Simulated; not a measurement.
C3H11AlSi, SMILES `C[Si](C)(C)[AlH2]` from Hartree–Fock to CCSD(T)

```csv
atom,x (Å),y (Å),z (Å)
C1,1.826,-0.310,0.291
Si2,-0.008,0.019,-0.008
C3,-0.927,-1.621,0.157
C4,-0.224,0.652,-1.768
Al5,-0.859,1.630,1.661
H6,2.196,-1.053,-0.423
H7,2.426,0.596,0.167
H8,2.005,-0.695,1.298
H9,-1.995,-1.509,-0.047
H10,-0.820,-2.041,1.160
H11,-0.527,-2.349,-0.556
H12,0.316,1.590,-1.924
H13,0.158,-0.079,-2.488
H14,-1.276,0.834,-2.001
H15,-0.763,1.314,3.223
H16,-1.527,3.023,1.259
```

Total charge 0; spin multiplicity 1. The structure was optimised at the PBE0-D4/def2-TZVP level. Frozen core, restricted reference, the Gaussian-basis code of the program. CBS rows extrapolate triple and quadruple zeta; past MP2 they add the triple-zeta difference.

| basis | HF (Eh) | MP2 corr. |
| --- | --- | --- |
| def2-SVP | -650.61270 | -0.60297 |
| def2-TZVPP | -650.93139 | -0.74463 |
| def2-QZVPP | -650.95300 | -0.79311 |

(1) Estimate the CCSD correlation energy and the (T) correction in each basis where they were run (hartree).

## Answers

(1) 
| basis | CCSD corr. | (T) |
| --- | --- | --- |
| def2-SVP | -0.68102 | -0.01926 |
| def2-TZVPP | -0.81601 | -0.03053 |
| CBS(def2) | -0.90039 | as TZ |

Wall-clock times of runs on this molecule (16 atoms): PBE0-D4/def2-SVP single point, 1.9 s; PBE0-D4/def2-TZVPP single point, 6 s; PBE0-D4/def2-QZVPP single point, 20 s; PBE0-D4/def2-TZVP relaxation, 31 s; PBE0-D4/def2-TZVP vibrational analysis, 5.8 min; CCSD(T)/def2-TZVPP single point, 26 min. They ran on 4 threads of Arm Neoverse V2. The hosts were shared, and the program was a development build.
